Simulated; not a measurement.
Calculated with an electronic-structure code (gas phase, PBE0-D4/def2-TZVP geometries, no zero-point term in ΔE). CCSD(T)/CBS is the MP2 limit (def2-TZVPP, def2-QZVPP) plus CCSD(T) − MP2 in def2-TZVPP, frozen cores. Functionals use def2-TZVPP. Each species was taken in one conformer, which may not be the lowest.

Reaction (redistribution): `C[S][Al]([OH])[SiH3]` + `NBCl` → `[NH2][Al]([OH])[SiH3]` + `CSBCl`

`C[S][Al]([OH])[SiH3]`:

Z-matrix (Å, degrees):
```
C
S 1 1.822
H 1 1.090 2 112.2
H 1 1.089 2 108.4 3 -119.9
H 1 1.089 2 109.2 3 121.0
Al 2 2.178 1 101.8 3 -8.1
Si 6 2.444 2 122.4 1 0.9
O 6 1.694 2 119.1 1 -179.0
H 7 1.491 6 111.2 2 51.6
H 7 1.491 6 110.8 2 -67.0
H 7 1.488 6 111.7 2 172.4
H 8 0.956 6 124.8 2 0.6
```

`NBCl`:

```xyz
6

N     0.491    0.445    0.381
B    -0.327   -0.480   -0.241
Cl   -1.594    0.072   -1.343
H     1.223    0.173    1.014
H     0.406    1.438    0.240
H    -0.200   -1.649   -0.052
```

`[NH2][Al]([OH])[SiH3]`:

```xyz
10

N    -0.029    1.115    1.734
Al   -0.402    0.552    0.106
O    -1.574    1.441   -0.744
Si    0.730   -1.402   -0.834
H    -0.455    1.910    2.182
H     0.644    0.682    2.345
H    -1.860    1.233   -1.631
H    -0.240   -2.474   -1.204
H     1.705   -1.998    0.123
H     1.481   -1.057   -2.076
```

`CSBCl`:

Z-matrix (Å, degrees):
```
C
S 1 1.810
H 1 1.088 2 110.2
H 1 1.089 2 109.0 3 120.4
H 1 1.089 2 109.0 3 -120.4
B 2 1.766 1 103.2 3 -0.0
Cl 6 1.749 2 119.0 1 -180.0
H 6 1.191 2 121.7 1 0.0
```

```csv
level,ΔE (kJ/mol)
PBE0-D4,68.9
ωB97X-V,66.8
MP2/def2-TZVPP,63.0
CCSD(T)/def2-TZVPP,64.2
```

What does CCSD(T)/CBS give? (An estimate is asked.)

Computed: +64.6 kJ/mol. The listed levels differ from it by 4.3, 2.2, -1.6, -0.4 kJ/mol.

Largest T1 diagnostic among the species: 0.013.

From PBE to PBE0 (25 % exact exchange), in def2-TZVPP and without D4, ΔE moves by +4.0 kJ/mol. In def2-TZVPP, CCSD(T) changes the Hartree–Fock value by −9.3 kJ/mol (the triples alone add −1.2 kJ/mol) and MP2 changes it by −10.5 kJ/mol.

CCSD(T)/CBS has its own doubt, a few kJ/mol and more with outer-core shells, so smaller differences from it don't rank the levels.

Wall times of runs on species here (6 to 12 atoms): PBE0-D4/def2-TZVPP single point (4 runs), 3.3 to 4.1 s each on 2 to 4 threads; wB97X-V/def2-TZVPP single point (4 runs), 9 to 12 s each on 2 to 4 threads; MP2/def2-QZVPP single point (4 runs), 15 to 52 s each on 2 to 4 threads; PBE0-D4/def2-TZVP relaxation (4 runs), 18 to 90 s each on 2 to 4 threads; CCSD(T)/def2-TZVPP single point (4 runs), 26 s to 3.1 min each on 2 to 4 threads; PBE0-D4/def2-TZVP vibrational analysis (3 runs), 80 s to 2.8 min each on 2 threads. They ran on Arm Neoverse V1 or Arm Neoverse V2 (where recorded). Some hosts were shared with other jobs. The program was a development build.
